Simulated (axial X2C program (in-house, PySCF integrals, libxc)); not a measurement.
## TsF: cheaper levels and CCSD(T), with spin–orbit coupling

Calculated with an axial X2C code built on PySCF integrals. Two-component (2c) means X2C with spin–orbit coupling and atomic mean-field two-electron Coulomb and Gaunt terms. Basis: Ts dyall-cv3z [14s16p11d8f1g], F dyall-av3z [7s6p3d2f] (cores contracted in-house); Gaussian nuclei, density fitting, unrestricted open shells. Masses: Ts 294 u (mass number), F 18.998 u.

State: Ω = 0 (closed shell); fragments Ts + F.

| level | Re (Å) | ωe (cm⁻¹) | De (eV) |
| --- | --- | --- | --- |
| PBE0 | 2.221 | 465.3 | 3.20 |
| HF | 2.222 | 472.8 | 1.30 |
| MP2 | 2.213 | 476.9 | 3.41 |
| CCSD | 2.219 | 472.2 | 3.05 |
| BLYP | 2.273 | 424.4 | 3.60 |

Correlated methods: 24 electrons correlated (number of frozen shells: Ts 6 s, 5 p, 3 d, 2 f; F 1 s), 244 virtual spin orbitals or spinors in MP2, 104 natural virtuals in coupled cluster.

CCSD(T), same Hamiltonian and basis:

Re = 2.222 Å, ωe = 467.9 cm⁻¹; T1 = 0.015 (Lee–Taylor normalisation).

Question: Give the differences from CCSD(T) in the columns below.

Answer: 

```
level  ΔRe (Å)  Δωe (cm⁻¹)
 PBE0   -0.001          -3
   HF    0.000           5
  MP2   -0.009           9
 CCSD   -0.003           4
 BLYP    0.051         -44
```

The state is a single determinant with fixed occupations, the lowest that a limited PBE0 search found. The closed shell is kept restricted, so the energy runs too high when the bond is stretched far. Dissociation energies refer to the lowest single-determinant-based atoms at the same level and basis. De is not given where an atomic determinant may have missed its ground term or J level, or where the truncated virtual space spoils (T). CCSD and (T) use frozen natural virtuals with an MP2 correction for the truncation; (T) itself is uncorrected, so its De runs slightly low. In 2c an atomic determinant is not the ground J level, so De misses part of the atomic spin–orbit lowering. This holds for PBE0, BLYP. The functionals have no current-density term, which raises determinants with orbital currents, atoms included.

Timing: 5 timed runs behind this (inputs of 2 atoms) needed 4.5 s to 5.1 min of wall time each (median 7.7 s), on one thread of Intel Xeon at 2.3 GHz. The hosts were shared with other jobs, which can slow a run.
